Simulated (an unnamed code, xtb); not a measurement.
# Ranking isomers of C2H7BrSi

3 gas-phase structures of C2H7BrSi, found in a search over its isomers (lower ones may exist). Each was relaxed with GFN2-xTB; where two conformers were screened, the lower at r2SCAN-D4/def2-SVP is listed:

A. `C[C@H]([SiH3])Br`, a singlet
B. `C[SiH](C)Br`, a singlet
C. `CC[SiH2]Br`, a singlet

Question: Make a reasoned guess at their ranking by r2SCAN-D4/def2-SVP single-point energy.

Answer: Calculated order at r2SCAN-D4/def2-SVP: B (0.000), C (0.584), A (2.094) eV.

Energies above the lowest of each column, in eV; the last columns are at PBE0-D3(BJ)/def2-SVP geometries and were run for some of them only (a dash: not run or not comparable):

```
structure  GFN2-xTB  HF/STO-3G  r2SCAN-D4/def2-SVP  PBE0-D3(BJ)/def2-SVP  CCSD(T)/def2-SVP + ΔMP2/def2-TZVPP
        B     0.194      0.000               0.000                 0.000                               0.000
        C     0.000      0.539               0.584                 0.538                               0.591
        A     1.377      2.100               2.094                     –                                   –
```

CCSD(T)/def2-SVP + ΔMP2/def2-TZVPP puts B lowest of those it was run on; GFN2-xTB picks C. Flexible structures stand in one conformer each, not always the lowest. Frequencies (PBE0-D3(BJ)/def2-SVP) were run for B, C alone. ΔMP2 is the change of the MP2 energy from the smaller to the larger basis.

Programs: unnamed code, xtb 6.7.1.

Wall-clock times with 11 atoms in the input: unnamed code (14 runs), 0.16 s to 1.9 min each. They ran on 2 threads of Arm Neoverse V2. The hosts were shared, so the times are rough. The unnamed code was a development build.
